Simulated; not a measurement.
Reactions of C2H8OSi2 (`OC([SiH3])=C[SiH3]`).

Computed with an electronic-structure code on PBE0-D4/def2-TZVP structures; ΔE is electronic, products minus reactants. CCSD(T)/CBS is the MP2 limit (def2-TZVPP, def2-QZVPP) plus CCSD(T) − MP2 in def2-TZVPP, frozen cores. This one scheme is used for every species. Double bonds are as drawn, so ΔE can hold a change between cis and trans. Functionals use def2-TZVPP. For As, Ge outer-core shells are correlated without core-valence functions, which leaves a few kJ/mol of doubt a bond. Scalar relativity is left out up to krypton. One conformer a species, not always the lowest.

| reaction | ωB97X-V (kcal/mol) | CCSD(T)/CBS(def2) (kcal/mol) |
| --- | --- | --- |
| `O/C([SiH3])=C/[SiH3]` + H₂ → `O/C=C/[SiH3]` + SiH₄ | -9.9 | -8.7 |
| `O/C([SiH3])=C/[SiH3]` + `[OH][GeH2][SiH3]` → `[SiH3][O][GeH2][SiH3]` + `C=C(O)[SiH3]` | -22.6 | -23.0 |
| `O/C([SiH3])=C/[SiH3]` + `CCB(F)F` → `FB(F)C[SiH3]` + `C/C=C(\O)[SiH3]` | -4.0 | -4.2 |
| `O/C([SiH3])=C/[SiH3]` + `[CH2]1[NH][AlH]1` → `[SiH3][N]1[CH2][AlH]1` + `C=C(O)[SiH3]` | -14.7 | -15.1 |
| `O/C([SiH3])=C/[SiH3]` → `C=C(O)[SiH3]` + `[SiH2]` | 60.6 | 58.2 |
| `O/C([SiH3])=C/[SiH3]` → `C=CO[SiH2][SiH3]` | -19.2 | -18.9 |
| `O/C([SiH3])=C/[SiH3]` + `[SiH3][SiH]1BC1` → `[SiH3][Si]1([SiH3])BC1` + `O/C=C/[SiH3]` | -7.8 | -7.8 |
| `O/C([SiH3])=C/[SiH3]` + `C[CH2][AlH2]` → `[AlH2][CH2][SiH3]` + `C/C=C(\O)[SiH3]` | -7.5 | -7.9 |
| `O/C([SiH3])=C/[SiH3]` + `[SiH3]C[AsH2]` → `[SiH3]C[AsH][SiH3]` + `O/C=C/[SiH3]` | -10.1 | -10.4 |
| `O/C([SiH3])=C/[SiH3]` → `O[SiH2]/C=C/[SiH3]` | -34.4 | -37.1 |

Largest T1 diagnostic: 0.015, for `[SiH3][Si]1([SiH3])BC1`.

Wall-clock times of runs on species here (2 to 14 atoms): CCSD(T)/def2-QZVPP single point (3 runs), 0.15 to 12 s each on 2 threads; wB97X-V/def2-TZVPP single point (21 runs), 0.15 to 14 s each on 2 to 4 threads; PBE0-D4/def2-TZVP relaxation (21 runs), 0.15 to 89 s each on 2 to 4 threads; CCSD(T)/def2-TZVPP single point (21 runs), 0.1 s to 7.4 min each on 2 to 4 threads. They ran on various AMD EPYC, Arm Neoverse and Intel Xeon processors (where recorded). Some hosts were shared, so the times are rough. The program was a development build.
